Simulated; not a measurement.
All-electron atom: Cf4+ in [Xe] 4f14 5d10 5f9 6s(up 1, down 0) 6p6 (not the ground configuration).

All-electron calculation, scalar-relativistic Kohn-Sham, r2SCAN, spin-polarised, spherical densities, finite nucleus; open shells are filled with parallel spins first (spin-orbit coupling, left out, can overturn this in heavy ions); meta-GGA in the generalised Kohn-Sham scheme; Fermi nuclear charge, rms radius 5.84 fm (estimated from 0.836 A^(1/3) + 0.57 fm). Program: a radial shooting solver on a logarithmic mesh with Libxc functionals.

Energy parts (eV):
total: -895583.63
kinetic: 1082666.60
electron-nucleus: -2289994.39
Hartree: 326132.53
exchange-correlation: -14388.37

Orbitals (lengths in bohr, moments of r in powers of bohr; r(max) is where P^2 peaks; r(90%) holds 90 % of the orbital's charge):
orbital,occ.,eigenvalue (eV),r(90%),<1/r>,<r^4>,r(max)
1s up,1,-135678.7,0.0231,138.0,1.390e-07,0.007210
1s down,1,-135678.6,0.0231,138.0,1.390e-07,0.007210
2s up,1,-26079.34,0.0815,32.60,0.00001841,0.04368
2s down,1,-26079.30,0.0815,32.60,0.00001841,0.04368
2p up,3,-21162.08,0.0809,26.21,0.00001796,0.03806
2p down,3,-21162.03,0.0809,26.21,0.00001796,0.03806
3s up,1,-6766.582,0.197,11.95,0.0006462,0.1241
3s down,1,-6765.518,0.197,11.95,0.0006461,0.1241
3p up,3,-5417.459,0.210,10.17,0.0008124,0.1285
3p down,3,-5416.332,0.210,10.17,0.0008122,0.1285
3d up,5,-4354.818,0.198,9.352,0.0006347,0.1055
3d down,5,-4353.940,0.198,9.353,0.0006344,0.1055
4s up,1,-1828.478,0.412,5.230,0.01261,0.2756
4s down,1,-1827.889,0.412,5.227,0.01262,0.2757
4p up,3,-1387.539,0.452,4.528,0.01809,0.2975
4p down,3,-1387.122,0.452,4.526,0.01808,0.2975
4d up,5,-980.8443,0.479,4.083,0.02238,0.3001
4d down,5,-980.3280,0.479,4.082,0.02235,0.3002
4f up,7,-565.1753,0.485,3.740,0.02345,0.2581
4f down,7,-564.2107,0.485,3.740,0.02337,0.2582
5s up,1,-453.8098,0.834,2.389,0.2140,0.5654
5s down,1,-450.8407,0.831,2.399,0.2111,0.5643
5p up,3,-314.6507,0.949,2.044,0.3575,0.6308
5p down,3,-310.6400,0.945,2.055,0.3513,0.6291
5d up,5,-176.8443,1.12,1.719,0.6874,0.7042
5d down,5,-171.9111,1.12,1.730,0.6775,0.7014
5f up,7,-50.1743,1.68,1.213,3.529,0.8598
5f down,2,-45.1364,1.74,1.199,4.083,0.8569
6s up,1,-102.7748,1.80,1.045,4.589,1.179
6s down,0,-97.5948,1.84,1.025,4.955,1.186
6p up,3,-67.4451,2.19,0.8412,10.04,1.401
6p down,3,-64.0419,2.25,0.8138,11.15,1.424

The highest occupied level is 5f down at -45.136 eV. The configuration is held as typed, so some empty levels lie below it. Summed over all electrons, <r^2> = 45.28 bohr^2, which gives a Langevin (diamagnetic) susceptibility term of -35.9 x 10^-6 cm^3/mol. Spin moment in Bohr magnetons: 6.

The run behind this needed 0.34 s of wall time on one thread (processor not recorded).
